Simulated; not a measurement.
Question: Coulomb parameter of the 4d shell of the palladium ion Pd+ in the model configuration [Kr] 4d8 5s1, as a second difference U = [E(n + 1) + E(n - 1) - 2 E(n)] / (1)^2 with all orbitals relaxed. "Bare": the charge of the atom changes with n. "Screened": the 5s shell takes up the change at fixed total charge, which measures U(4d,4d) + U(5s,5s) - 2 U(4d,5s). Calculated with a radial shooting solver on a logarithmic mesh with Libxc functionals: scalar-relativistic Kohn-Sham, PBEsol, spin-unpolarised, spherical densities, point nucleus. Estimate both.

Answer: U(bare) = 12.298 eV, U(screened by 5s) = 2.006 eV, against the Slater integral F0(4d,4d) = 17.684 eV with frozen orbitals.

Time and hardware: 5 timed runs behind this needed 0.16 to 0.19 s of wall time each (median 0.17 s), on one thread (processor not recorded).
